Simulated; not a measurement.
All-electron atom: the dubnium ion Db59+ in [Kr] 4d10 (the NIST ground configuration). Calculated with a radial shooting solver on a logarithmic mesh with Libxc functionals: Dirac Kohn-Sham, PBEsol, spin-unpolarised, spherical densities, finite nucleus; Fermi nuclear charge, rms radius 5.96 fm (estimated from 0.836 A^(1/3) + 0.57 fm).

Radial electron density D(r) = 4 pi r^2 rho(r):

r (bohr),D(r) (e/bohr)
0.001395,69.57
0.001572,78.37
0.001773,87.83
0.001983,97.20
0.002236,107.7
0.002521,118.5
0.002842,129.4
0.003205,140.1
0.003613,150.2
0.004074,159.4
0.004593,167.2
0.005138,172.9
0.005793,176.9
0.006531,178.6
0.007364,177.7
0.008303,174.6
0.009362,169.6
0.01056,163.7
0.0119,157.9
0.01331,153.9
0.01501,152.4
0.01692,154.8
0.01908,161.5
0.02151,172.2
0.02426,185.1
0.02735,197.7
0.03083,206.9
0.03449,210.0
0.03889,206.4
0.04384,196.7
0.04943,184.5
0.05574,175.0
0.06284,172.8
0.07085,179.3
0.07989,191.1
0.08936,199.9
0.1007,198.6
0.1136,181.5
0.1281,151.5
0.1444,118.8
0.1628,95.78
0.1836,88.78
0.207,94.05
0.2315,99.99
0.261,96.97
0.2943,80.74
0.3318,56.31
0.3741,32.39
0.4218,15.13
0.4756,5.649
0.5363,1.649
0.5998,0.4088
0.6763,0.06844
0.7625,0.008176
0.8597,0.0006697

D(r) has 4 maxima, at r = 0.00664, 0.0345, 0.0938, 0.239 bohr, and minima at 0.0149, 0.0609, 0.182 bohr, inside which lie 2.17, 10.78, 29.12 electrons.

The calculation behind this took 0.14 s of wall time on one thread of Intel Xeon Platinum 8259CL. The host was shared with other jobs, which can slow a run.
